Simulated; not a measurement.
All-electron atom: Db2+ in [Rn] 5f13 6d2 7s2 (not the ground configuration). All-electron calculation, Dirac Kohn-Sham, PBE, spin-unpolarised, spherical densities, finite nucleus; open shells fill j = l - 1/2 first; Fermi nuclear charge, rms radius 5.96 fm (estimated from 0.836 A^(1/3) + 0.57 fm). Program: a radial shooting solver on a logarithmic mesh with Libxc functionals.

Unscreened Slater integrals over Kohn-Sham orbitals (hartree). Large and small components are both included. Empty in this configuration: 6d5/2.

| integral | value |
|---|---|
| F0(7s1/2,7s1/2) | 0.33634 |
| F0(7s1/2,6d3/2) | 0.37610 |
| G2(7s1/2,6d3/2) | 0.13140 |
| F0(7s1/2,5f7/2) | 0.42539 |
| G3(7s1/2,5f7/2) | 0.021794 |
| F0(7s1/2,5f5/2) | 0.42633 |
| G3(7s1/2,5f5/2) | 0.020922 |
| F0(7s1/2,6d5/2) | 0.36980 |
| G2(7s1/2,6d5/2) | 0.14359 |
| F0(6d3/2,6d3/2) | 0.45553 |
| F2(6d3/2,6d3/2) | 0.24241 |
| F0(6d3/2,5f7/2) | 0.56654 |
| F2(6d3/2,5f7/2) | 0.17688 |
| G3(6d3/2,5f7/2) | 0.064744 |
| G5(6d3/2,5f7/2) | 0.050262 |
| F0(6d3/2,5f5/2) | 0.56843 |
| F2(6d3/2,5f5/2) | 0.17263 |
| G1(6d3/2,5f5/2) | 0.073102 |
| G3(6d3/2,5f5/2) | 0.060408 |
| F0(6d3/2,6d5/2) | 0.44232 |
| F2(6d3/2,6d5/2) | 0.23474 |
| G2(6d3/2,6d5/2) | 0.23387 |
| G4(6d3/2,6d5/2) | 0.15600 |
| F0(5f7/2,5f7/2) | 1.0159 |
| F2(5f7/2,5f7/2) | 0.51102 |
| F4(5f7/2,5f7/2) | 0.33712 |
| F6(5f7/2,5f7/2) | 0.24899 |
| F0(5f7/2,5f5/2) | 1.0289 |
| F2(5f7/2,5f5/2) | 0.51759 |
| F4(5f7/2,5f5/2) | 0.34159 |
| G2(5f7/2,5f5/2) | 0.51642 |
| G4(5f7/2,5f5/2) | 0.34095 |
| G6(5f7/2,5f5/2) | 0.25192 |
| F0(5f7/2,6d5/2) | 0.53887 |
| F2(5f7/2,6d5/2) | 0.15840 |
| F4(5f7/2,6d5/2) | 0.079109 |
| G1(5f7/2,6d5/2) | 0.064697 |
| G3(5f7/2,6d5/2) | 0.053907 |
| G5(5f7/2,6d5/2) | 0.042212 |
| F0(5f5/2,5f5/2) | 1.0425 |
| F2(5f5/2,5f5/2) | 0.52488 |
| F4(5f5/2,5f5/2) | 0.34667 |
| F0(5f5/2,6d5/2) | 0.54050 |
| F2(5f5/2,6d5/2) | 0.15437 |
| F4(5f5/2,6d5/2) | 0.075982 |
| G1(5f5/2,6d5/2) | 0.058919 |
| G3(5f5/2,6d5/2) | 0.050170 |
| G5(5f5/2,6d5/2) | 0.039568 |
| F0(6d5/2,6d5/2) | 0.43041 |
| F2(6d5/2,6d5/2) | 0.22904 |
| F4(6d5/2,6d5/2) | 0.15266 |

Timing: the run behind this needed 0.23 s of wall time on one thread (processor not recorded).
